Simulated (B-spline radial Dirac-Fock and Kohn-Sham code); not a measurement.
Auger decay of the 4p3/2 hole in Th²⁺

System: thorium as Th²⁺, configuration [Rn] 5f1 6d1.

The run's input, task.json:

```json
{"items": [{
  "Z": 90,
  "q": 2,
  "cfg": [[1, 0, 2], [2, 0, 2], [2, 1, 6], [3, 0, 2], [3, 1, 6], [3, 2, 10], [4, 0, 2], [4, 1, 6], [4, 2, 10], [4, 3, 14], [5, 0, 2], [5, 1, 6], [5, 2, 10], [5, 3, 1], [6, 0, 2], [6, 1, 6], [6, 2, 1]],
  "A": 232,
  "rrms": 5.7848,
  "do": ["binding", "quiet", "decay"],
  "holes": ["K", "L1", "L2", "L3", "M1", "M2", "M3", "M4", "M5", "N1", "N2", "N3", "N4", "N5", "N6", "N7"]
}]}
```

Launch: `python xray_run.py task.json out`

Level of theory: independent-particle rates on relativistic LDA orbitals of the hole state (multipoles up to L = 3, Coulomb Auger matrix elements, transition energies from Dirac-Fock); a radial atomic solver. Kinetic energies are configuration averages from the vacuum level; the two-hole energies are estimated from single-hole states.

| transition | kinetic energy (eV) | width (meV) | share (%) |
| --- | --- | --- | --- |
| N3-N5O2 | 15.12 | 1160 | 12.4 |
| N3-N4O3 | 25.31 | 486 | 5.2 |
| N3-N5O3 | 63.18 | 1390 | 14.7 |
| N3-N4O4 | 122.4 | 171 | 1.8 |
| N3-N4O5 | 129.1 | 267 | 2.8 |
| N3-N5O4 | 159.5 | 1160 | 12.4 |
| N3-N5O5 | 167.1 | 1400 | 14.9 |
| N3-N4P3 | 206.2 | 66.4 | 0.7 |
| N3-N5P1 | 214.3 | 213 | 2.3 |
| N3-N5P2 | 235.0 | 192 | 2.0 |
| N3-N5P3 | 243.9 | 201 | 2.1 |
| N3-N6O1 | 288.4 | 81.4 | 0.9 |
| N3-N7O1 | 297.6 | 188 | 2.0 |
| N3-N7O2 | 360.8 | 155 | 1.6 |
| N3-N6O3 | 399.4 | 506 | 5.4 |
| N3-N7O3 | 408.8 | 616 | 6.5 |
| N3-N6O5 | 503.2 | 79.6 | 0.8 |
| N3-O2O3 | 511.4 | 51.2 | 0.5 |
| N3-N7O5 | 512.6 | 104 | 1.1 |
| N3-O3O3 | 557.7 | 66.0 | 0.7 |
| N3-N6P3 | 580.3 | 56.0 | 0.6 |
| N3-N7P3 | 589.5 | 68.8 | 0.7 |
| N3-O3O4 | 653.4 | 76.9 | 0.8 |
| N3-O3O5 | 661.6 | 103 | 1.1 |

Coster-Kronig rates are the weakest part of this model and often come out 1.5 to 2.5 times too large. The listed channels hold 94 % of the non-radiative rate. Summed by principal shells, of 9.41 eV in all: NNO 83.7 %, NNP 10.2 %, NOO 4.2 %, NNN 1.0 %, NOP 0.8 %.

Values without a named source are computed, but for edge energies of neutral atoms, which are taken from tables.
